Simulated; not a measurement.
Cs3.25+, configuration [Kr] 4d10 5s2 5p(up 2.75, down 1) (fractional occupations, a model configuration). Method: scalar-relativistic Kohn-Sham, PBEsol, spin-polarised, spherical densities, point nucleus; computed with a radial shooting solver on a logarithmic mesh with Libxc functionals.

Normalised radial functions P(r) = r R(r), r in bohr:

r	5s up	5p down
0.00183	0.0491	0.0016
0.002114	0.0551	0.0021
0.002422	0.0612	0.0026
0.002797	0.0683	0.0034
0.003204	0.0754	0.0043
0.0037	0.0834	0.0055
0.00424	0.0913	0.0070
0.004896	0.1000	0.0090
0.00561	0.1081	0.0113
0.006427	0.1161	0.0143
0.007422	0.1239	0.0182
0.008503	0.1303	0.0228
0.00982	0.1354	0.0288
0.01125	0.1380	0.0358
0.01299	0.1376	0.0448
0.01489	0.1334	0.0550
0.01719	0.1238	0.0678
0.0197	0.1091	0.0819
0.02275	0.0866	0.0987
0.02606	0.0583	0.1163
0.0301	0.0210	0.1361
0.03448	-0.0205	0.1549
0.03951	-0.0664	0.1724
0.04563	-0.1167	0.1875
0.05227	-0.1615	0.1958
0.06037	-0.1998	0.1951
0.06916	-0.2209	0.1822
0.07988	-0.2199	0.1523
0.09151	-0.1913	0.1071
0.1057	-0.1289	0.0412
0.1211	-0.0418	-0.0347
0.1398	0.0708	-0.1222
0.1602	0.1806	-0.2004
0.1835	0.2729	-0.2606
0.212	0.3264	-0.2887
0.2429	0.3148	-0.2685
0.2805	0.2256	-0.1908
0.3213	0.0753	-0.0685
0.3711	-0.1262	0.0948
0.4252	-0.3139	0.2521
0.491	-0.4560	0.3835
0.5625	-0.4924	0.4400
0.6497	-0.4016	0.4028
0.7443	-0.2001	0.2716
0.8596	0.0964	0.0497
0.9848	0.3985	-0.2031
1.128	0.6638	-0.4550
1.303	0.8540	-0.6752
1.493	0.9227	-0.8071
1.724	0.8778	-0.8492
1.975	0.7482	-0.7995
2.281	0.5615	-0.6737
2.614	0.3810	-0.5178
3.018	0.2217	-0.3508
3.458	0.1167	-0.2174
3.994	0.0507	-0.1148
4.575	0.0195	-0.0545
5.284	0.0058	-0.0209
6.054	0.0015	-0.0070

5s up: eigenvalue -57.717 eV, 4 radial nodes at r = 0.0323, 0.128, 0.340, 0.823 bohr, <r> = 1.66 bohr, 90 % of the charge inside 2.37 bohr. 5p down: eigenvalue -41.483 eV, 3 radial nodes at r = 0.114, 0.342, 0.884 bohr, <r> = 1.90 bohr, 90 % of the charge inside 2.74 bohr.

Run time: the run behind this needed 0.22 s on one thread of Arm Neoverse V2. The host was shared with other jobs.
